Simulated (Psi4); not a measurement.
BrSi, charge +1, singlet, geometry from GFN2-xTB (a state made from the parent by changing its charge); M06-2X/pcseg-1 in Psi4.

The Psi4 input:
```
memory 2 GB

molecule mol {
1 1
  Si   -0.000000   -0.000000   -1.529068
  Br    0.000000    0.000000    0.611627
symmetry c2
}

set basis pcseg-1
set reference rks

energy('m06-2x')
print_variables()
```

Task: Write the output that Psi4 gives for this input, abridged.

Result: 
```
   => Loading Basis Set <=

    Name: PCSEG-1
    Role: ORBITAL
    Keyword: BASIS

         ---------------------------------------------------------
                                   SCF
               by Justin Turney, Rob Parrish, Andy Simmonett
                          and Daniel G. A. Smith
                              RKS Reference
         ---------------------------------------------------------

  ==> Geometry <==

    Molecular point group: c2
    Full point group: C_inf_v

    Geometry (in Angstrom), charge = 1, multiplicity = 1:

       Center              X                  Y                   Z               Mass
    ------------   -----------------  -----------------  -----------------  -----------------
         SI           0.000000000000     0.000000000000    -1.580426336716    27.976926534650
         BR           0.000000000000     0.000000000000     0.560268663284    78.918337600000

  Running in c2 symmetry.

  Rotational constants: A = ************  B =      0.17810  C =      0.17810 [cm^-1]
  Rotational constants: A = ************  B =   5339.34697  C =   5339.34697 [MHz]
  Nuclear repulsion =  121.127406392923803

  Charge       = 1
  Multiplicity = 1
  Electrons    = 48
  Nalpha       = 24
  Nbeta        = 24

  ==> Algorithm <==

  SCF Algorithm Type is DF.
  DIIS enabled.
  MOM disabled.
  Fractional occupation disabled.
  Guess Type is SAD.
  Energy threshold   = 1.00e-06
  Density threshold  = 1.00e-06
  Integral threshold = 1.00e-12

  ==> Primary Basis <==

  Basis Set: PCSEG-1
    Blend: PCSEG-1
    Number of shells: 19
    Number of basis functions: 45
    Number of Cartesian functions: 48
    Spherical Harmonics?: true
    Max angular momentum: 2

  ==> DFT Potential <==

   => LibXC <=

    Version 7.1.2
    S. Lehtola, C. Steigemann, M. J. T. Oliveira, and M. A. L. Marques,  SoftwareX 7, 1–5 (2018) (10.1016/j.softx.2017.11.002)

   => Composite Functional: M06-2X <=

    Hybrid M06-2X Meta-GGA XC Functional  (10.1007/s00214-007-0310-x)
    Y. Zhao and D. G. Truhlar,  Theor. Chem. Acc., 120, 215, 2008

    Deriv               =              1
    GGA                 =           TRUE
    Meta                =           TRUE

    Exchange Hybrid     =           TRUE
    MP2 Hybrid          =          FALSE

   => Exchange Functionals <=

    1.0000   XC_HYB_MGGA_X_M06_2X

   => Exact (HF) Exchange <=

    0.5400               HF

   => Correlation Functionals <=

    1.0000   XC_MGGA_C_M06_2X

   => LibXC Density Thresholds  <==

    XC_MGGA_C_M06_2X:  1.00E-12
    XC_HYB_MGGA_X_M06_2X:  1.00E-15

   => Molecular Quadrature <=

    Radial Scheme          =       TREUTLER
    Pruning Scheme         =           NONE
    Nuclear Scheme         =       TREUTLER

    Blocking Scheme        =         OCTREE
    BS radius alpha        =              1
    Pruning alpha          =              1
    Radial Points          =             75
    Spherical Points       =            302
    Total Points           =          42304
    Total Blocks           =            391
    Max Points             =            255
    Max Functions          =             44
    Weights Tolerance      =       1.00E-15

   => Loading Basis Set <=

    Name: (PCSEG-1 AUX)
    Role: JKFIT
    Keyword: DF_BASIS_SCF

  ==> Integral Setup <==

  SCF_SUBTYPE=INCORE selected. In-core MEM_DF algorithm will be used.
  Using in-core AOs.

  ==> MemDFJK: Density-Fitted J/K Matrices <==

    J tasked:                   Yes
    K tasked:                   Yes
    wK tasked:                   No
    Algorithm:                 Core
    Schwarz Cutoff:           1E-12
    Mask sparsity (%):       0.4938
    Fitting Condition:        1E-10

   => Auxiliary Basis Set <=

  Basis Set: (PCSEG-1 AUX)
    Blend: DEF2-UNIVERSAL-JKFIT
    Number of shells: 98
    Number of basis functions: 394
    Number of Cartesian functions: 526
    Spherical Harmonics?: true
    Max angular momentum: 5

  Minimum eigenvalue in the overlap matrix is 3.0572901976E-02.
  Reciprocal condition number of the overlap matrix is 9.6625453710E-03.
    Using symmetric orthogonalization.

  ==> Pre-Iterations <==

  SCF Guess: Superposition of Atomic Densities via on-the-fly atomic UHF (no occupation information).

   -------------------------
    Irrep   Nso     Nmo
   -------------------------
     A         25      25
     B         20      20
   -------------------------
    Total      45      45
   -------------------------

  ==> Iterations <==

                           Total Energy        Delta E     RMS |[F,P]|

   @DF-RKS iter SAD: -2861.60877795713350   -2.86161e+03   0.00000e+00
   @DF-RKS iter   1: -2862.94003099319480   -1.33125e+00   1.66396e-02 ADIIS/DIIS
   @DF-RKS iter   2: -2862.82618292497045    1.13848e-01   1.83526e-02 ADIIS/DIIS
   @DF-RKS iter   3: -2863.05264482663006   -2.26462e-01   2.63867e-03 ADIIS/DIIS
   @DF-RKS iter   4: -2863.05893400223204   -6.28918e-03   3.62157e-04 ADIIS/DIIS
   @DF-RKS iter   5: -2863.05904087328054   -1.06871e-04   9.14614e-05 DIIS
   @DF-RKS iter   6: -2863.05904816226666   -7.28899e-06   1.39503e-05 DIIS
   @DF-RKS iter   7: -2863.05904852803815   -3.65771e-07   3.88865e-06 DIIS
   @DF-RKS iter   8: -2863.05904855110612   -2.30680e-08   2.30532e-07 DIIS
  Energy and wave function converged.

  ==> Post-Iterations <==

   Electrons on quadrature grid:
      Ntotal   =   48.0000028532 ; deviation = 2.853e-06

    Orbital Energies [Eh]
    ---------------------

    Doubly Occupied:

       1A   -485.532278     2A    -67.372431     3A    -63.575654
       4A    -57.430930     1B    -57.430368     2B    -57.430368
       5A     -9.280133     6A     -7.128095     3B     -7.123696
       4B     -7.123696     7A     -5.914099     5B     -4.224321
       6B     -4.224321     8A     -4.222429     9A     -3.163947
       7B     -3.161863     8B     -3.161863    10A     -3.157999
      11A     -3.157990    12A     -1.132856    13A     -0.800021
       9B     -0.627985    10B     -0.627985    14A     -0.615091

    Virtual:

      11B     -0.323062    12B     -0.323062    15A     -0.191256
      16A     -0.061308    13B     -0.006689    14B     -0.006689
      17A      0.006640    15B      0.162376    16B      0.162376
      18A      0.234385    19A      0.234432    20A      0.266940
      21A      0.331117    22A      0.350089    23A      0.350097
      17B      0.431685    18B      0.431685    24A      0.567579
      19B      0.570384    20B      0.570384    25A      0.872745

    Final Occupation by Irrep:
              A     B
    DOCC [    14,   10 ]
    NA   [    14,   10 ]
    NB   [    14,   10 ]

  @DF-RKS Final Energy: -2863.05904855110612

   => Energetics <=

    Nuclear Repulsion Energy =            121.1274063929238025
    One-Electron Energy =               -4211.5238879855623964
    Two-Electron Energy =                1280.1032924000046478
    DFT Exchange-Correlation Energy =     -52.7658593584720634
    Empirical Dispersion Energy =           0.0000000000000000
    VV10 Nonlocal Energy =                  0.0000000000000000
    Total Energy =                      -2863.0590485511061161

Computation Completed

Properties will be evaluated at   0.000000,   0.000000,   0.000000 [a0]

Properties computed using the SCF density matrix

 Multipole Moments:

 ------------------------------------------------------------------------------------
     Multipole            Electronic (a.u.)      Nuclear  (a.u.)        Total (a.u.)
 ------------------------------------------------------------------------------------

 L = 1.  Multiply by 2.5417464519 to convert [e a0] to [Debye]
 Dipole X            :          0.0000000            0.0000000            0.0000000
 Dipole Y            :          0.0000000            0.0000000            0.0000000
 Dipole Z            :          2.6582829           -4.7556196           -2.0973367
 Magnitude           :                                                    2.0973367

 ------------------------------------------------------------------------------------

  Variable Map:
  ----------------------------------------------------------------------------
  "CURRENT ENERGY"              =>   -2863.059048551106
  "CURRENT REFERENCE ENERGY"    =>   -2863.059048551106
  "DD SOLVATION ENERGY"         =>       0.000000000000
  "DFT FUNCTIONAL TOTAL ENERGY" =>   -2863.059048551106
  "DFT TOTAL ENERGY"            =>   -2863.059048551106
  "DFT VV10 ENERGY"             =>       0.000000000000
  "DFT XC ENERGY"               =>     -52.765859358472
  "GRID ELECTRONS ALPHA"        =>      24.000001426586
  "GRID ELECTRONS BETA"         =>      24.000001426586
  "GRID ELECTRONS TOTAL"        =>      48.000002853172
  "NUCLEAR REPULSION ENERGY"    =>     121.127406392924
  "ONE-ELECTRON ENERGY"         =>   -4211.523887985562
  "PCM POLARIZATION ENERGY"     =>       0.000000000000
  "PE ENERGY"                   =>       0.000000000000
  "SCF ITERATION ENERGY"        =>   -2863.059048551106
  "SCF ITERATIONS"              =>       8.000000000000
  "SCF TOTAL ENERGY"            =>   -2863.059048551106
  "TWO-ELECTRON ENERGY"         =>    1280.103292400005
  "XC GRID RADIAL POINTS"       =>      75.000000000000
  "XC GRID SPHERICAL POINTS"    =>     302.000000000000
  "XC GRID TOTAL POINTS"        =>   42304.000000000000

  Array Variable Map:
  ----------------------------------------------------------------------------
  "CURRENT DIPOLE"              =>       0.000000000000 ... -2.097336718452 1 by 3
  "SCF DIPOLE"                  =>       0.000000000000 ... -2.097336718452 1 by 3
  "SCF TOTAL ENERGIES"          =>   -2861.608777957133 ... -2863.059048551106 1 by 9
```
